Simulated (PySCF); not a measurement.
These compounds are isomers of formula C$_{5}$H$_{4}$F$_{4}$O$_{2}$.

A. `InChI=1S/C5H4F4O2/c6-1-2-10-3-4(7)11-5(8)9/h1-3,5H/b2-1-,4-3-`
B. SMILES FC(O[C@H]1[C@H](F)C=CO1)(F)F
C. `O=C([C@@H]1OC[C@H]1F)C(F)(F)F`
D. `C(OC1=C[C@@H](F)CO1)(F)(F)F`
E. `F[C@H]1C=C(OC(F)(F)F)CO1`
F. `InChI=1S/C5H4F4O2/c6-4(5(7,8)9)3-2(10)1-11-3/h3-4H,1H2/t3-,4-/m0/s1`

Spectrum 1. ¹³C{¹H} NMR (computed): δ 199.3 (C), 125.2 (C), 93.1 (CH), 92.9 (CH), 80.1 (CH2).

Spectrum 2. ¹³C{¹H} NMR (computed): δ 202.7 (C), 130.6 (C), 104.0 (CH), 95.0 (CH2), 94.2 (CH).

Spectrum 3. ¹³C{¹H} NMR (computed): δ 160.8 (CH), 130.3 (C), 109.0 (CH), 107.5 (CH), 104.4 (CH).

Spectrum 4. ¹³C{¹H} NMR (computed): δ 162.7 (C), 130.1 (C), 120.9 (CH), 112.1 (CH), 75.4 (CH2).

Spectrum 5. ¹³C{¹H} NMR (computed): δ 169.1 (C), 128.9 (C), 98.1 (CH), 81.8 (CH), 78.8 (CH2).

Spectrum 6. ¹³C{¹H} NMR (computed): δ 158.8 (C), 140.7 (CH), 132.6 (CH), 122.6 (CH), 120.7 (CH).

- coordinates at the GFN2-xTB level
- shielding tensors at PBE0/pcSseg-1 (GIAO)
- program: PySCF 2.14
- equivalent nuclei averaged, one computed conformer, in vacuum, relativity neglected

Chemical shifts δ = σref − σ; ¹³C (186.93 ppm) vs TMS, all at this level. Splittings of carbon signals by F and P are missing where no couplings were computed. Shifts are as computed. Against solution values, carbons near 30 ppm lie about +3 ppm off and those near 130 ppm about +5 ppm. Of 1309 compounds with measured shifts, 239 miss one by over three times the rms of a fit or turn the order of signals round; such compounds aren't used in these exercises.

Task: Which spectrum belongs to which compound?

Result: 1–C, 2–F, 3–B, 4–E, 5–D, 6–A.

- Spectrum 1 (C): 5 ¹³C signals; δC 199.3 is a ketone carbonyl carbon; δC 125.2 is a CF3 carbon.
- Spectrum 2 (F): 5 ¹³C signals; δC 202.7 is a ketone carbonyl carbon; δC 130.6 is a CF3 carbon.
- Spectrum 3 (B): 5 ¹³C signals; δC 160.8 is an alkene carbon bearing oxygen; δC 130.3 is a CF3 carbon.
- Spectrum 4 (E): 5 ¹³C signals; δC 162.7 is an alkene carbon bearing oxygen; δC 130.1 is a CF3 carbon.
- Spectrum 5 (D): 5 ¹³C signals; δC 169.1 is an alkene carbon bearing oxygen; δC 128.9 is a CF3 carbon.
- Spectrum 6 (A): 5 ¹³C signals; δC 158.8 is an alkene carbon bearing oxygen; δC 132.6 is an alkene carbon bearing oxygen.

Cost: 6 timed runs behind this (PBE0/pcSseg-1 NMR shielding; inputs of 15 atoms) took 53 to 70 s of wall time each (median 68 s), on one thread of Arm Neoverse N1 (where recorded). Some hosts were shared with other jobs.
